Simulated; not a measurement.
`C[O][In]([OH])[O]C`. The species carries charge 0 and has multiplicity 1. In takes the def2 core potential.

Z-matrix (Å, degrees):
```
C
O 1 1.408
H 1 1.097 2 112.7
H 1 1.095 2 108.0 3 118.9
H 1 1.097 2 112.8 3 -122.2
In 2 1.971 1 122.0 3 62.2
O 6 1.971 2 119.8 1 0.3
O 6 1.974 2 119.7 1 -179.8
C 7 1.408 6 122.0 2 179.8
H 8 0.961 6 111.7 2 0.1
H 9 1.097 7 112.7 6 -61.0
H 9 1.095 7 108.0 6 -179.9
H 9 1.097 7 112.7 6 61.2
```

Problem. List the harmonic frequencies (cm⁻¹, unscaled) at PBE0-D4/def2-TZVP. (An estimate is asked.)

Solution. Computed: 40, 42, 56, 74, 88, 113, 160, 205, 240, 292, 525, 557, 612, 833, 1105, 1115, 1174, 1174, 1189, 1189, 1477, 1479, 1491, 1492, 1494, 1495, 2994, 2995, 3050, 3050, 3076, 3077, 3883.

Problem. Is this a minimum?

Solution. Yes, all 33 modes are real.

Problem. Give the ideal-gas thermochemistry at 298.15 K and 1 bar (rigid rotor, harmonic oscillator; point group Cs, symmetry number 1).

Solution. Zero-point energy 250.2 kJ/mol; H(298) − E = 280.3 kJ/mol; entropy 444.4 J/(mol·K), of which translation 174.5, rotation 119.1, vibration 150.7; G(298) − E = 147.8 kJ/mol. Modes under 100 cm⁻¹ are hindered rotations or soft bends, so the harmonic entropy is rough.

Wall-clock times of runs on this molecule (13 atoms): PBE0-D4/def2-TZVP relaxation, 75 s; PBE0-D4/def2-TZVP vibrational analysis, 3.7 min. They ran on 4 threads of Intel Xeon Platinum 8488C. The hosts were shared with other jobs. The program was a development build.
